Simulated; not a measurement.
Reactions of `C=N[SiH2][TeH]`.

Gas-phase electronic energies from the program, PBE0-D4/def2-TZVP geometries. CCSD(T)/CBS adds triple-zeta CCSD(T) − MP2 to the extrapolated MP2 energy (def2 sets, frozen cores). This one scheme is used for every species. Elements past krypton have def2 core potentials. For Br, Ge, Te outer-core shells are correlated without core-valence functions, which leaves a few kJ/mol of doubt a bond. Scalar relativity is left out up to krypton. Each species was taken in one conformer, which may not be the lowest.

```
                                                                       reaction  CCSD(T)/CBS(def2) (kcal/mol)
                                `C=N[SiH2][TeH]` + NH₃ → `N[SiH2][TeH]` + `C=N`                             ?
                       `C=N[SiH2][TeH]` + `N[SiH3]` → `C=N[SiH2]N[SiH3]` + H₂Te                           0.7
                          `C=N[SiH2][TeH]` + `CNCO` → `C=N[SiH2]NC` + `OC[TeH]`                           2.4
                                   `C=N[SiH2][TeH]` + H₂S → `C=N[SiH2]S` + H₂Te                           2.8
          `C=N[SiH2][TeH]` + `NC(F)[SiH2]O` → `NC(F)[TeH]` + `C=N[SiH2][SiH2]O`                          27.5
                                  `C=N[SiH2][TeH]` + HBr → `C=N[SiH2]Br` + H₂Te                          -5.8
`C=N[SiH2][TeH]` + `[Cl][Al]1[CH2][O]1` → `[TeH][Al]1[CH2][O]1` + `C=N[SiH2]Cl`                             ?
                                          `C=N[SiH2][TeH]` → `N=C([SiH3])[TeH]`                          30.8
          `C=N[SiH2][TeH]` + `Cl[CH2][GeH3]` → `ClC[SiH2][TeH]` + `C=[N][GeH3]`                             ?
```

**Question.** Fill in the missing values. (An estimate is asked.)

**Answer.** Computed: `C=N[SiH2][TeH]` + NH₃ → `N[SiH2][TeH]` + `C=N`: -0.9 kcal/mol; `C=N[SiH2][TeH]` + `[Cl][Al]1[CH2][O]1` → `[TeH][Al]1[CH2][O]1` + `C=N[SiH2]Cl`: -1.1 kcal/mol; `C=N[SiH2][TeH]` + `Cl[CH2][GeH3]` → `ClC[SiH2][TeH]` + `C=[N][GeH3]`: +7.7 kcal/mol.

Largest T1 diagnostic: 0.014, for `[TeH][Al]1[CH2][O]1`.

Wall-clock times of runs on species here (2 to 13 atoms): PBE0-D4/def2-TZVP relaxation (24 runs), 0.6 to 84 s each; PBE0-D4/def2-TZVP vibrational analysis (19 runs), 1.5 s to 3.5 min each. They ran on 2 to 4 threads of various AMD EPYC, Arm Neoverse and Intel Xeon processors (where recorded). Some hosts were shared with other jobs. The program was a development build.
